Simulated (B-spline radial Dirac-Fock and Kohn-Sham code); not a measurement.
**Rn³⁸⁺: M4-N45N45 lines in intermediate coupling**

System: Rn³⁸⁺, [Kr] 4d10 4f2.

Level of theory: ΔSCF Dirac-Fock with Breit, self-energy and vacuum polarisation, finite nucleus, configuration average; an atomic code on a B-spline grid. The two-hole levels come from diagonalising the Coulomb interaction among the jj configurations; intensities are independent-particle Coulomb rates. Kinetic energies are from the vacuum level. The model has no electron correlation. Open outer shells are spectators and are not coupled to the holes.

```
kinetic energy (eV)  J  leading jj holes (weight)  leading LS term (weight)  intensity (%)
              620.1  0                N4N4 (0.99)                ¹S0 (0.51)            8.4
              632.1  2                N4N4 (0.99)                ³F2 (0.60)           25.2
              664.2  4                N4N5 (0.99)                ¹G4 (0.86)           29.1
              665.1  1                N4N5 (1.00)                ³P1 (1.00)            9.0
              667.1  2                N4N5 (0.99)                ³P2 (0.51)           13.3
              671.8  3                N4N5 (1.00)                ³F3 (1.00)           14.5
              693.6  0                N5N5 (0.99)                ³P0 (0.51)            0.0
              703.4  2                N5N5 (1.00)                ¹D2 (0.49)            0.4
              707.6  4                N5N5 (0.99)                ³F4 (0.86)            0.1
```

The strongest line, by its leading LS label ¹G4, lies at 664.2 eV. The mean weight of the leading component is 0.99 in jj and 0.70 in LS coupling, so jj labels describe these levels better.

Values without a named source are computed, but for edge energies of neutral atoms, which are taken from tables.
